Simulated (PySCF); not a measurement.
Delta-SCF ions had no search for a lower state. Excitations are Tamm–Dancoff values on a coarser integration grid. The basis has no diffuse functions, so Rydberg states are missing or too high.

## C₁₀H₈N₂, SMILES `c1ccc(-c2ncccn2)cc1` (C–C–C–N torsion 180°) (charge 0, multiplicity 1)

Level of theory: PySCF with TPSSh-D3(BJ)/def2-TZVP // B3LYP-D3(BJ)/def2-SVP.

The HOMO is -6.32 eV and the dipole moment comes out as 1.49 D. The HOMO–LUMO gap is 4.38 eV, the LUMO is -1.94 eV and the S1 excitation (TDA) is 3.88 eV. The S1 oscillator strength is 0.000 and the T1 excitation (TDA) comes out as 3.30 eV. The S1–T1 gap (TDA) is 0.58 eV and the vertical ionisation energy (Delta-SCF) is 8.30 eV. The total energy comes out as -495.6225 Ha and the cost is about 110 core-minutes (a rough figure).

```xyz
20

C     -3.3817     0.3702    -0.4158
C     -2.8033    -0.3940     0.6031
C     -1.4186    -0.5468     0.6646
C     -0.5950     0.0651    -0.2954
C      0.8782    -0.0961    -0.2317
N      1.6159     0.5118    -1.1764
C      2.9361     0.3639    -1.1146
C      3.5569    -0.3894    -0.1159
C      2.7052    -0.9815     0.8191
N      1.3839    -0.8402     0.7668
C     -1.1821     0.8315    -1.3163
C     -2.5672     0.9819    -1.3745
H     -4.4670     0.4890    -0.4627
H     -3.4363    -0.8733     1.3537
H     -0.9497    -1.1385     1.4512
H      3.5262     0.8651    -1.8913
H      4.6404    -0.5080    -0.0691
H      3.1048    -1.5909     1.6387
H     -0.5312     1.3006    -2.0545
H     -3.0155     1.5796    -2.1718
```
Charge 0, spin multiplicity 1.
